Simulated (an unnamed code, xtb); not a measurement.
Final energies of C2H5NSi (drawn as C[SiH2]C#N), multiplicity 1 in kcal/mol relative to the start "every atom displaced at random, sigma 0.10 A", each level at its own relaxed geometry (xtb for GFN2-xTB, else the unnamed code in def2-TZVP; correlated levels with the program's default frozen cores; the unnamed code runs restricted). These are local relaxations, not a global search.

MP2 started from a stationary point reached with PBE0/def2-TZVP, and so inherits that basin.

The structure taken as zero, at frozen-core MP2/def2-TZVP:

```xyz
9

C     -1.2206     0.3034    -0.0369
Si     0.3702    -0.6624    -0.0422
C      1.7834     0.5302     0.1448
N      2.6587     1.3030     0.2639
H     -1.3346     0.8537     0.8980
H     -2.0737    -0.3691    -0.1454
H     -1.2406     1.0181    -0.8606
H      0.5928    -1.3761    -1.3127
H      0.4643    -1.6008     1.0909
```
Charge 0, spin multiplicity 1.

| start | ends at MP2 as | GFN2-xTB | PBE | PBE0 | MP2 |
|---|---|---|---|---|---|
| every atom displaced at random, sigma 0.10 A | same bonds (Cs) | 0.0 | 0.0 | 0.0 | 0.0 |
| positions of C1 and Si2 exchanged | N#CC[SiH3] (Cs) | -10.5 | 11.9 | 12.0 | 14.0 |
| positions of C3 and N4 exchanged | [C-]#[N+][SiH2]C (Cs) | 1.4 | 5.9 | 3.9 | 6.8 |
